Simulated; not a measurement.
The gradient vanishes at this geometry of Be(Me).

```xyz
5

Be    -1.1357    -0.6695    -0.8960
C      0.0682     0.0402     0.0538
H      0.6370    -0.7181     0.6177
H     -0.3590     0.7448     0.7871
H      0.7895     0.6027    -0.5625
```
Charge 0, spin multiplicity 2.

Question: Minimum or saddle, according to PBE/def2-TZVP, unrestricted?

Answer: Minimum. Vibrational wavenumbers (cm⁻¹): 549, 549, 853, 1163, 1381, 1381 (the lowest ones). At this point <S²> = 0.75.
